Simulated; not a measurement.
Species: Am2+. Configuration: [Rn] 5f7. All-electron calculation, scalar-relativistic Kohn-Sham, SCAN, spin-polarised, spherical densities, finite nucleus; open shells are filled with parallel spins first (spin-orbit coupling, left out, can overturn this in heavy ions); meta-GGA in the generalised Kohn-Sham scheme; Fermi nuclear charge, rms radius 5.9048 fm. Program: a radial shooting solver on a logarithmic mesh with Libxc functionals.

Unscreened Slater integrals over Kohn-Sham orbitals (eV). They are taken over the spin-up orbitals.

| integral | value |
|---|---|
| F0(5f,5f) | 19.140 |
| F2(5f,5f) | 9.3474 |
| F4(5f,5f) | 6.0419 |
| F6(5f,5f) | 4.4130 |
| F0(5f,6p) | 15.729 |
| F2(5f,6p) | 7.0968 |
| G2(5f,6p) | 4.9728 |
| G4(5f,6p) | 3.6079 |
| F0(5f,6s) | 18.113 |
| G3(5f,6s) | 5.8787 |
| F0(5f,5d) | 22.882 |
| F2(5f,5d) | 10.581 |
| F4(5f,5d) | 6.7447 |
| G1(5f,5d) | 12.382 |
| G3(5f,5d) | 7.6302 |
| G5(5f,5d) | 5.4376 |
| F0(6p,6p) | 14.154 |
| F2(6p,6p) | 7.7587 |
| F0(6p,6s) | 15.515 |
| G1(6p,6s) | 9.6107 |
| F0(6p,5d) | 17.332 |
| F2(6p,5d) | 5.6187 |
| G1(6p,5d) | 1.5988 |
| G3(6p,5d) | 1.5266 |
| F0(6s,6s) | 17.580 |
| F0(6s,5d) | 20.761 |
| G2(6s,5d) | 3.5024 |
| F0(5d,5d) | 29.687 |
| F2(5d,5d) | 15.738 |
| F4(5d,5d) | 10.733 |

Derived for the open shells (J is the average intra-shell exchange parameter used in DFT+U). 5f: F4/F2 = 0.646, F6/F2 = 0.472, J = (286 F2 + 195 F4 + 250 F6)/6435 = 0.7700 eV.

The calculation behind this took 0.55 s (wall time) on one thread (processor not recorded).
